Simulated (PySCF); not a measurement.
Identify the compound

The spectra below were simulated for a compound C$_{8}$H$_{12}$.

¹H NMR (600 MHz, computed): δ 6.43 (m, 1H), 5.36 (m, 1H), 5.35 (m, 1H), 5.28 (m, 1H), 5.23 (m, 1H), 3.00 (m, 1H), 2.03 (m, 2H), 1.92 (m, 1H), 1.81 (m, 2H), 1.63 (m, 1H).

¹³C{¹H} NMR (computed): δ 157.6 (C), 146.7 (CH), 122.3 (CH2), 121.3 (CH2), 38.0 (CH), 29.6 (CH2), 20.1 (CH2).

Computed data (PySCF 2.14): PBE0-D3(BJ)/def2-SVP geometry, PBE0/pcSseg-1 with gauge-including orbitals. Gas phase, no relativistic terms, a single conformation, equivalent nuclei averaged.

Scale: ¹H and ¹³C vs TMS (reference shieldings calculated alike).

Problem. Which of these isomers gave the spectra?
A. C1=C[C@H]2CC[C@@H]1CC2
B. C=CC(=C)C1CCC1
C. CCC1=CCC=CC1
D. CC1=C[C@@H]2CC[C@H]1C2

Solution. B. 

Rings plus π bonds: 3 (1 ring in the answer). 7 carbon signals for 8 carbons: some carbons are equivalent by symmetry or fast rotation. Carbon types of the structure: 1 × C, 2 × CH, 5 × CH2, which accounts for all hydrogens. δC 157.6: fully substituted alkene carbon; the olefinic region. δC 146.7: alkene CH; an sp2 carbon of a C=C bond. δC 122.3, 121.3: terminal =CH2 carbon; the olefinic region. δC 38.0: allylic sp3 CH; aliphatic region, no heteroatom directly attached. δH 3.00: hydrogen on an allylic sp3 CH; allylic position.

The others: C1=C[C@H]2CC[C@@H]1CC2 would give 3 carbon signals, not 7; CCC1=CCC=CC1 would give 8 carbon signals, not 7; CC1=C[C@@H]2CC[C@H]1C2 would give 8 carbon signals, not 7.

Shifts are as computed. Against solution values, carbons near 30 ppm lie about +2 ppm off and those near 130 ppm about +5 ppm. Of 1211 compounds with measured shifts, 218 miss one by over three times the rms of a fit or turn the order of signals round; such compounds aren't used in these exercises. No couplings were computed; multiplicities are counted from neighbouring protons, with m where these are inequivalent, close in shift, in a saturated or five-membered ring or joined by F or P, and br s for small geminal =CH2 splittings.

Cost: 4 timed runs behind this (PBE0/pcSseg-1 NMR shielding; inputs of 20 atoms) took 29 to 47 s of wall time each, on one thread (processor not recorded).
